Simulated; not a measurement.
Reactions of FGaH2Zn, SMILES `[F][GaH][ZnH]`.

Gas-phase electronic energies from the program, PBE0-D4/def2-TZVP geometries. CCSD(T)/CBS adds triple-zeta CCSD(T) − MP2 to the extrapolated MP2 energy (def2 sets, frozen cores). This one scheme is used for every species. Functionals use def2-TZVPP. For Ga, Se outer-core shells are correlated without core-valence functions, which leaves a few kJ/mol of doubt a bond. Scalar relativity is left out up to krypton. Each species was taken in one conformer, which may not be the lowest. Close contacts that the SMILES don't draw, and that count in the energies: H···B 1.34 Å in `BB[SiH2]O`.

```json
{"reaction": "`[F][GaH][ZnH]` + `BB[SiH2]O` → `O[SiH2][BH][ZnH]` + `[BH2][GaH][F]`", "B2PLYP (kJ/mol)": "92", "ωB97M-V (kJ/mol)": "104", "MP2/CBS(def2) (kJ/mol)": "112"}
{"reaction": "`[F][GaH][ZnH]` + `ClCCl` → `[F][GaH][Cl]` + `Cl[CH2][ZnH]`", "B2PLYP (kJ/mol)": "-126", "ωB97M-V (kJ/mol)": "-124", "MP2/CBS(def2) (kJ/mol)": "-136"}
{"reaction": "`[F][GaH][ZnH]` + `BCCCl` → `BC[CH2][ZnH]` + `[F][GaH][Cl]`", "B2PLYP (kJ/mol)": "-97", "ωB97M-V (kJ/mol)": "-95", "MP2/CBS(def2) (kJ/mol)": "-108"}
{"reaction": "`[F][GaH][ZnH]` + `O[SiH2]F` → `F[SiH2][O][ZnH]` + `[F][GaH2]`", "B2PLYP (kJ/mol)": "-37", "ωB97M-V (kJ/mol)": "-32", "MP2/CBS(def2) (kJ/mol)": "-43"}
{"reaction": "`[F][GaH][ZnH]` + `CO[SiH3]` → `[CH3][ZnH]` + `[F][GaH][O][SiH3]`", "B2PLYP (kJ/mol)": "-116", "ωB97M-V (kJ/mol)": "-109", "MP2/CBS(def2) (kJ/mol)": "-134"}
{"reaction": "`[F][GaH][ZnH]` + `CCC` → `[F][GaH2]` + `CC[CH2][ZnH]`", "B2PLYP (kJ/mol)": "81", "ωB97M-V (kJ/mol)": "79", "MP2/CBS(def2) (kJ/mol)": "71"}
{"reaction": "`[F][GaH][ZnH]` + `CC[Se]C` → `C[Se][GaH][F]` + `C[CH2][ZnH]`", "B2PLYP (kJ/mol)": "-68", "ωB97M-V (kJ/mol)": "-64", "MP2/CBS(def2) (kJ/mol)": "-75"}
{"reaction": "`[F][GaH][ZnH]` + CH₃SH → `C[S][ZnH]` + `[F][GaH2]`", "B2PLYP (kJ/mol)": "-36", "ωB97M-V (kJ/mol)": "-35", "MP2/CBS(def2) (kJ/mol)": "-47"}
```

**Question.** Give the CCSD(T)/CBS values in the same order. (Estimate.)

**Answer.** Computed: 98, -127, -97, -37, -118, 79, -67, -38 kJ/mol.

Largest T1 diagnostic: 0.016, for `[F][GaH][ZnH]`.

Wall times of runs on species here (4 to 12 atoms): PBE0-D4/def2-TZVPP single point (22 runs), 0.35 to 3.8 s each on 2 to 4 threads; wB97M-V/def2-TZVPP single point (22 runs), 1.1 to 14 s each on 2 to 4 threads; PBE0-D4/def2-TZVP relaxation (22 runs), 2.7 s to 2 min each on 2 to 4 threads, plus one NVIDIA H100 GPU for one of the runs; PBE0-D4/def2-TZVP vibrational analysis (19 runs), 7.5 s to 2.8 min each on 2 to 4 threads, plus one NVIDIA H100 GPU for one of the runs. They ran on various AMD EPYC, Arm Neoverse and Intel Xeon processors (where recorded). Some hosts and some GPUs were shared, so the times are rough. The program was a development build.
